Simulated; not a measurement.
System: ammonia with 1 HF, sum formula NH4F, net charge 0, singlet state. 
Structure (B3LYP-D3(BJ)/def2-TZVP minimum search):
```
N
H 1 1.0140
H 1 1.0140 2 107.87
H 1 1.0140 2 107.87 3 -116.29
H 1 1.6757 2 111.02 3 121.86
F 5 0.9622 2 155.10 1 -180.00
```

Basis-set convergence of Hartree-Fock and MP2 correlation energies (hartree) with the program. Cores are frozen in the correlated levels unless marked. No spin-orbit coupling. Non-relativistic.

```tsv
basis	functions	E(HF)	E(corr, MP2)
aug-cc-pVDZ	82	-156.25394	-0.42755
aug-cc-pVTZ	184	(withheld)	(withheld)
```

Q: What belongs in the gaps?

A: 
- aug-cc-pVTZ, E(HF): -156.29595
- aug-cc-pVTZ, E(corr, MP2): -0.52604
